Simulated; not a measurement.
Cu(CO)(OH) (CHCuO₂). The state is a triplet with charge 0. Geometry PBE0-D4/def2-TZVP, that of the neutral singlet; atoms count from 1.

```xyz
5

Cu   -0.089    0.143    0.092
C     1.226   -0.987    0.489
O     2.057   -1.711    0.725
O    -1.385    1.300   -0.224
H    -1.809    1.254   -1.082
```

At PBE0-D4/def2-TZVP a singlet of charge 0 lies 3.55 eV below the triplet at the same geometry.

Problem. Estimate the Mulliken populations from the PBE0/def2-TZVP orbitals of the program.

Solution. 
```json
{"atom": "Cu1", "charge (e)": "0.63", "spin (α − β)": "1.05", "d electrons": "9.37"}
{"atom": "C2", "charge (e)": "-0.36", "spin (α − β)": "0.56", "d electrons": "–"}
{"atom": "O3", "charge (e)": "-0.06", "spin (α − β)": "0.21", "d electrons": "–"}
{"atom": "O4", "charge (e)": "-0.54", "spin (α − β)": "0.18", "d electrons": "–"}
{"atom": "H5", "charge (e)": "0.33", "spin (α − β)": "0.00", "d electrons": "–"}
```
Mulliken values depend strongly on the basis.

Problem. Where does the spin sit?

Solution. Summed by element: Cu 1.05, C 0.56, O 0.39, H 0.00, of 2 unpaired in all. Largest on single atoms: Cu1 1.05, C2 0.56, O3 0.21.

Problem. And the Mayer bond orders between heavy atoms (over 0.3)?

Solution. Cu1–C2 0.95 (1.78 Å); Cu1–O4 1.09 (1.77 Å); C2–O3 2.17 (1.13 Å).
